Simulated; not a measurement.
## C4H4BF: structure from calculated spectroscopic constants

These gas-phase data were calculated for one isomer of C4H4BF at B3LYP-D3(BJ)/def2-SVP (harmonic, unscaled wavenumbers; equilibrium rotational constants with average atomic masses):

| Property | Result |
| --- | --- |
| rotational constants | 7.536, 3.373, 2.33 GHz |
| all wavenumbers above 1500 cm⁻¹ | 3220, 3219, 3178, 3166, 1646, 1607 |

Candidates:

(1) `FB1C=CC=C1`, a singlet
(2) `FC1=CBC=C1`, a singlet

Task: Assign the data to one candidate and say why.

Result: Candidate (1). No mode falls between 2350 and 2900 cm⁻¹, where the B–H stretch of (2) would stand.

The same quantities for all candidates:

```
     rotational constants (GHz)         wavenumbers above 1500 cm⁻¹  E above the lowest, B3LYP-D3(BJ)/def2-SVP (kcal/mol)
(1)          7.536, 3.373, 2.33  3220, 3219, 3178, 3166, 1646, 1607                                                   0.0
(2)          7.894, 3.53, 2.439  3240, 3216, 3187, 2641, 1661, 1637                                                  48.8
```

Harmonic stretches to hydrogen usually lie a few per cent above observed fundamentals. Programs: an electronic-structure code.

Timing: 4 timed runs behind this (inputs of 10 atoms) needed 36 s to 4.7 min of wall time each, on 2 threads of AMD EPYC (Zen 3). Launch command: `dft run input.yaml --threads 2 --pin off --max-ram 5220MiB --events-out events.jsonl --progress --plain --runs-dir runs`. The hosts were shared, and the program was a development build.
